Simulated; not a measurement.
Reactions of CH4ClFSn, SMILES `F[CH2][SnH2][Cl]`.

Computed with an electronic-structure code on PBE0-D4/def2-TZVP structures; ΔE is electronic, products minus reactants. CBS: MP2 limit from def2 TZ/QZ plus the TZ coupled-cluster correction, frozen cores. This one scheme is used for every species. Functionals use def2-TZVPP. B3LYP here is the variant with VWN-RPA as its local correlation; programs differ in this. Elements past krypton have def2 core potentials. For Ge, In, Se, Sn outer-core shells are correlated without core-valence functions, which leaves a few kJ/mol of doubt a bond. Scalar relativity is left out up to krypton. One conformer a species, not always the lowest.

```json
{"reaction": "`F[CH2][SnH2][Cl]` + `[SiH3]C[SiH2][SeH]` → `F[CH2][SnH2][SiH3]` + `ClC[SiH2][SeH]`", "r2SCAN-D4 (kJ/mol)": "142", "B3LYP-D4 (kJ/mol)": "140", "ωB97M-V (kJ/mol)": "145", "CCSD(T)/CBS(def2) (kJ/mol)": "143"}
{"reaction": "`F[CH2][SnH2][Cl]` + CH₃OH → `O[CH2][SnH2][Cl]` + `CF`", "r2SCAN-D4 (kJ/mol)": "-5", "B3LYP-D4 (kJ/mol)": "-6", "ωB97M-V (kJ/mol)": "-6", "CCSD(T)/CBS(def2) (kJ/mol)": "-8"}
{"reaction": "`F[CH2][SnH2][Cl]` + `BCS` → `B[CH2][SnH2][Cl]` + `FCS`", "r2SCAN-D4 (kJ/mol)": "-71", "B3LYP-D4 (kJ/mol)": "-65", "ωB97M-V (kJ/mol)": "-67", "CCSD(T)/CBS(def2) (kJ/mol)": "-71"}
{"reaction": "`F[CH2][SnH2][Cl]` + `[NH2][AlH2]` → `FC[NH][AlH2]` + `[Cl][SnH3]`", "r2SCAN-D4 (kJ/mol)": "-1", "B3LYP-D4 (kJ/mol)": "0", "ωB97M-V (kJ/mol)": "-2", "CCSD(T)/CBS(def2) (kJ/mol)": "5"}
{"reaction": "`F[CH2][SnH2][Cl]` + `[CH3][InH][C]#N` → `N#[C][SnH2][Cl]` + `[CH3][InH][CH2]F`", "r2SCAN-D4 (kJ/mol)": "42", "B3LYP-D4 (kJ/mol)": "41", "ωB97M-V (kJ/mol)": "41", "CCSD(T)/CBS(def2) (kJ/mol)": "41"}
{"reaction": "`F[CH2][SnH2][Cl]` + `C[BH][GeH3]` → `[Cl][SnH2][GeH3]` + `CBCF`", "r2SCAN-D4 (kJ/mol)": "-99", "B3LYP-D4 (kJ/mol)": "-100", "ωB97M-V (kJ/mol)": "-100", "CCSD(T)/CBS(def2) (kJ/mol)": "-95"}
{"reaction": "`F[CH2][SnH2][Cl]` + `B[SiH](F)F` → `[BH2][SnH2][CH2]F` + `F[SiH](F)Cl`", "r2SCAN-D4 (kJ/mol)": "-33", "B3LYP-D4 (kJ/mol)": "-26", "ωB97M-V (kJ/mol)": "-34", "CCSD(T)/CBS(def2) (kJ/mol)": "-33"}
{"reaction": "`F[CH2][SnH2][Cl]` + `FBS` → `FBSCF` + `[Cl][SnH3]`", "r2SCAN-D4 (kJ/mol)": "6", "B3LYP-D4 (kJ/mol)": "9", "ωB97M-V (kJ/mol)": "8", "CCSD(T)/CBS(def2) (kJ/mol)": "13"}
```

Largest T1 diagnostic: 0.014, for `[CH3][InH][C]#N`.

Wall-clock times of runs on species here (5 to 12 atoms): PBE0-D4/def2-TZVPP single point (24 runs), 0.55 to 3.8 s each on 2 to 4 threads; B3LYP-D4/def2-TZVPP single point (24 runs), 0.8 to 6.5 s each on 2 to 4 threads; B97M-V/def2-TZVPP single point (17 runs), 1.7 to 14 s each on 2 to 4 threads; wB97M-V/def2-TZVPP single point (24 runs), 2.2 to 16 s each on 2 to 4 threads; CCSD(T)/def2-TZVPP single point (24 runs), 1.5 s to 4.2 min each on 2 to 4 threads, plus one NVIDIA H100 GPU for one of the runs; PBE0-D4/def2-TZVP vibrational analysis (17 runs), 7.5 s to 2.5 min each on 2 to 4 threads. They ran on various AMD EPYC, Arm Neoverse and Intel Xeon processors (where recorded). Some hosts and some GPUs were shared with other jobs. The program was a development build.
